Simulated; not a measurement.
Species: Mo. Configuration: [Ar] 3d10 4s2 4p5.5 4d5 5s1.5 (fractional occupations, a model configuration).

Method: Dirac Kohn-Sham, HCTH/407, spin-unpolarised, spherical densities, finite nucleus; open shells are shared between the two j in proportion to 2j + 1; Fermi nuclear charge, rms radius 4.4091 fm; computed with a radial shooting solver on a logarithmic mesh with Libxc functionals.

Energy parts (hartree):
total: -4051.11792
kinetic: 4200.00545
electron-nucleus: -9783.87302
Hartree: 1659.09150
exchange-correlation: -126.34185

Orbitals (lengths in bohr, moments of r in powers of bohr; <r^-3> diverges for s and p1/2):
| orbital | occ. | eigenvalue (hartree) | <r^2> | <1/r> | <r^-3> |
|---|---|---|---|---|---|
| 1s1/2 | 2 | -727.9644 | 0.001670 | 43.52 | - |
| 2s1/2 | 2 | -103.0597 | 0.02779 | 9.912 | - |
| 2p1/2 | 2 | -94.89041 | 0.02097 | 9.891 | - |
| 2p3/2 | 4 | -90.97353 | 0.02234 | 9.418 | 2398 |
| 3s1/2 | 2 | -17.67325 | 0.2102 | 3.395 | - |
| 3p1/2 | 2 | -14.55309 | 0.2081 | 3.295 | - |
| 3p3/2 | 4 | -13.90595 | 0.2183 | 3.181 | 401.5 |
| 3d3/2 | 4 | -8.37914 | 0.2040 | 2.995 | 58.76 |
| 3d5/2 | 6 | -8.25605 | 0.2073 | 2.966 | 56.01 |
| 4s1/2 | 2 | -2.45874 | 1.376 | 1.241 | - |
| 4p1/2 | 1.83333 | -1.56664 | 1.665 | 1.121 | - |
| 4p3/2 | 3.66667 | -1.47359 | 1.750 | 1.088 | 57.81 |
| 4d3/2 | 2 | -0.19966 | 4.223 | 0.7405 | 4.198 |
| 4d5/2 | 3 | -0.19116 | 4.348 | 0.7310 | 3.953 |
| 5s1/2 | 1.5 | -0.16499 | 14.49 | 0.3649 | - |

The highest occupied level is 5s1/2 at -4.490 eV. The electron density at the nucleus is 9.068e+04 e/bohr^3. The density falls to 0.001 e/bohr^3 at r = 4.75 bohr. Summed over all electrons, <r^2> = 59.41 bohr^2, which gives a Langevin (diamagnetic) susceptibility term of -47.1 x 10^-6 cm^3/mol.

Cost: the run behind this took 0.23 s (wall time) on one thread (processor not recorded).
